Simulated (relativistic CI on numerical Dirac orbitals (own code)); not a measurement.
## Pu³⁰⁺: what numerical and physical settings do to a radial Dirac CI calculation

Reference input:

```
atom Pu  Z=94  charge=30  electrons=64
nucleus A=244  rms_radius_fm=5.8948
hamiltonian dirac-coulomb  breit=on  qed=on  c_scale=1
orbitals kli  potential=per-configuration
slater_scale 1
correlation none
mixing on
grid step=0.0125 r_max=6.5
scf mixing=0.4 start=green max_iterations=150 tolerance=2e-08 node_fill=0.05
configurations
  [Kr] 4d10 4f14 5s2 5p2
end
```

Computed lowest total energy -29197.68137 Ha, first excitation 622738.1 cm⁻¹, 12 SCF steps. Runs with settings changed; * marks those that are bad on purpose (the QED terms keep the true α when c is scaled):

```
                                                          Changed    Outcome  Lowest level   ΔE (Ha)  First excitation (cm⁻¹)  SCF steps  Message
QED terms off, start potential thomas-fermi, speed of light × 0.8  converged      5p2 3P_0     -2510                1327584.9         11         
                                               iteration limit 30  converged      5p2 3P_0         0                 622738.1         12         
                                                 Slater scale 1.2  converged      5p2 3P_0   0.00862                 617096.1         12         
                                                   Breit term off  converged      5p2 3P_0     -40.4                 629539.0         12         
                                                 SCF mixing 2.5 *  converged      5p2 3P_0  6.46e-09                 622738.1         15
```
